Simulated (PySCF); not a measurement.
Structure problem from calculated spectra and properties.

Formula: C4H4F2O.

| Property | Result |
| --- | --- |
| 13C NMR | chemical shifts (computed TMS as zero) by class: 120.8 (1 C), 116.0 (1 C), 79.0 (1 C), 60.1 (1 C) ppm [GIAO PBE0/pcSseg-1] |
| Couplings | largest of the computed one-bond spin–spin couplings (means over like bonds): 19F–13C -516.0, 19F–13C -320.3, 13C–1H +223.5, 13C–1H +151.0 (×3), 13C–13C +80.2, 17O–13C +36.5, 13C–13C +26.6, 17O–13C +21.1 Hz [B3LYP/pcJ-1, spin–dipole term left out for some pairs] |
| XPS | C1s 293.0, C1s 293.1, C1s 293.1, C1s 293.7, O1s 540.0, F1s 692.0, F1s 693.5 eV [ΔSCF SCAN, pcX-2 on the ionised atom, pcseg-1 elsewhere, spin-free X2C] |
| UV, strongest line | among the 8 lowest singlet transitions: S2 at 7.40 eV (168 nm, f = 0.146) [TDDFT wB97X-D/def2-SVPD] |
| 1H NMR | chemical shifts (computed TMS as zero) by class: 5.39 (1 H), 4.04 (3 H) ppm [GIAO PBE0/pcSseg-1] |
| Rotational structure | rotational constants A, B, C: 3.777, 1.956, 1.362 GHz [GFN2-xTB] |
| Polarisability | 52.1 au [wB97X-D/def2-SVPD] |
| NMR, other nuclei | isotropic shieldings of nuclei other than C and H, by class: 261 (1 O), 311 (1 F), 340 (1 F) ppm [GIAO PBE0/pcSseg-1] |
| UV, first state | lowest singlet excitation: 6.61 eV (188 nm, f = 0.025) [TDDFT wB97X-D/def2-SVPD] |

Electronic properties: PySCF, gas phase, density fitting. Levels stand in brackets. One conformer (not necessarily the lowest) at the GFN2-xTB geometry, without solvent, vibrations or thermal averaging. NMR classes are plain means over equivalent atoms (diastereotopic ones count apart unless rotation or inversion swaps them), as if these changed places fast.

Question: What is the compound? Reason from the data.

Answer: Numbering: `[CH3:1][O:2][C:3]1=[C:4]([F:5])[C@@H:6]1[F:7]`. Its formula, C4H4F2O, gives 2 degrees of unsaturation: 1 ring and 1 π bond in the structure found. 4 carbons fall into 4 classes; from least to most shielded: vinylic C–F carbon [C4] (120.8 ppm), vinylic carbon bearing oxygen [C3] (116.0 ppm), sp3 C–F carbon [C6] (79.0 ppm), methoxy carbon [C1] (60.1 ppm). Hydrogen classes from least to most shielded: 1 H on an sp3 C–F carbon, C6 (5.39 ppm), 3 H on a methoxy carbon, C1 (4.04 ppm). The other shieldings belong to: 261 ppm, ether oxygen [O2]; 311 ppm, alkyl fluorine [F7]; 340 ppm, vinyl fluorine [F5]. The couplings run between: -516.0 Hz, vinyl fluorine [F5] and vinylic C–F carbon [C4]; -320.3 Hz, alkyl fluorine [F7] and sp3 C–F carbon [C6]; +223.5 Hz, sp3 C–F carbon [C6] and its hydrogen; +151.0 Hz, methoxy carbon [C1] and its hydrogen (with 2 like pairs); +80.2 Hz, vinylic carbon bearing oxygen [C3] and vinylic C–F carbon [C4]; +36.5 Hz, ether oxygen [O2] and vinylic carbon bearing oxygen [C3]; +26.6 Hz, vinylic C–F carbon [C4] and sp3 C–F carbon [C6]; +21.1 Hz, ether oxygen [O2] and methoxy carbon [C1]. The core levels belong to: C1s 293.0 eV, vinylic carbon bearing oxygen [C3]; C1s 293.1 eV, methoxy carbon [C1]; C1s 293.1 eV, vinylic C–F carbon [C4]; C1s 293.7 eV, sp3 C–F carbon [C6]; O1s 540.0 eV, ether oxygen [O2]; F1s 692.0 eV, alkyl fluorine [F7]; F1s 693.5 eV, vinyl fluorine [F5]. The optimised geometry has point group C1 and is an asymmetric top. Structure: `COC1=C(F)[C@@H]1F`. Computed isomers that give other values at the same levels: `C/C=C(\F)C(=O)F` (13C chemical shifts (computed TMS as zero) by class: 157.6 (1 C), 154.4 (1 C), 137.6 (1 C), 14.4 (1 C) ppm); `FC(F)OC1=CC1` (rotational constant A: 6.593 GHz; this holds for the one conformer computed); `C/C(F)=C/C(=O)F` (13C chemical shifts (computed TMS as zero) by class: 188.2 (1 C), 160.4 (1 C), 101.0 (1 C), 22.7 (1 C) ppm). The assignments are read from this structure; whether some other isomer fits the data as well wasn't checked. The mirror image fits equally.

Conformer computed: `[CH3:1][O:2][C:3]1=[C:4]([F:5])[C@@H:6]1[F:7]`: C1–O2–C3–C4 -179°.

Cost: 7 timed runs behind this (inputs of 11 atoms) took 8.9 to 74 s of wall time each (median 28 s), on one thread of various AMD EPYC and Arm Neoverse processors (where recorded). Of these: PBE0/pcSseg-1 NMR shielding (3 runs), 8.9 to 12 s each; B3LYP/pcJ-1 indirect spin-spin coupling, 28 s; TDDFT wB97X-D/def2-SVPD, 30 s. Each time covers all that its run computed. Some hosts were shared, so the times are rough.
